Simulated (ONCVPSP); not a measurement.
## Scattering properties, ONCV potential for Tm (Z = 69)

Tm (Z = 69), optimised norm-conserving Vanderbilt (ONCV), made with ONCVPSP 4.0.1 (PW91, scalar-relativistic). Core [Kr], reference 4d10 4f12 5s2 5p6 5d1 6s2. Waves: 5s+6s: rc 2.35 bohr, ncon 3, nbas 8, qcut 6.4 1/bohr, 2 projectors; 5p: rc 1.55 bohr, ncon 3, nbas 8, qcut 4.7 1/bohr, 3 projectors, debl 1.2 Ha; 4d+5d: rc 1.05 bohr, ncon 5, nbas 10, qcut 17.6 1/bohr, 2 projectors; 4f: rc 0.85 bohr, ncon 4, nbas 9, qcut 21.7 1/bohr, 3 projectors, debl 3.9 Ha. Local part: polynomial inside 0.80 bohr (lpopt 5, dvloc0 1 Ha). Core correction: Teter function, fcfact 5.75, rcfact 1.65.

The phase is arctan(r·R′/R) of the radial function R(r), unwrapped; energies in Ha, scanned from -8 to 5 Ha. A pole is an energy at which the radial function vanishes at the test radius. The pseudo phase is shifted by a multiple of π to meet the all-electron one at the reference energy, and phase errors are pseudo minus all-electron; the curves can meet again beyond the range given. Levels narrower than the energy grid can be missing from the lists of poles.

Problem. For each channel, where are the poles, and over which energies does the pseudopotential scatter like the atom?

Solution.

```tsv
channel	radius (bohr)	reference energy (Ha)	poles, all-electron	poles, pseudo	unbroken range about the reference energy with phases within 0.05 rad	phase error 1 Ha above the reference energy (rad)
s	2.39	-0.17	-2.05, 2.34	-2.05, 2.29	below 3.6	-0.001
p	1.57	-1.12	0.90	0.90	the whole range	+0.000
d	1.07	-0.07	-5.97	-5.97	the whole range	+0.000
f	0.86	-0.35	2.40	2.40	the whole range	-0.000
```

Note: ghosts flagged at negative energy: s at -278.7 eV; GHOST(+) flagged for p at 184.6 eV. A true bound ghost makes a file unfit for plane-wave use.

Phases in the p channel:

```csv
E (Ha),all-electron,pseudo
-7.96,1.350,1.350
-7.24,1.332,1.332
-6.52,1.309,1.309
-5.80,1.278,1.278
-5.08,1.235,1.235
-4.36,1.169,1.169
-3.64,1.053,1.053
-2.92,0.802,0.802
-2.20,0.107,0.107
-1.48,-0.875,-0.875
-0.76,-1.281,-1.281
-0.04,-1.451,-1.451
0.68,-1.548,-1.548
1.40,-1.619,-1.619
2.12,-1.682,-1.682
2.84,-1.753,-1.753
3.56,-1.848,-1.848
4.28,-2.011,-2.012
5.00,-2.393,-2.399
```

Cost: the ONCVPSP run behind this took 12 s of wall time on one thread (processor not recorded).
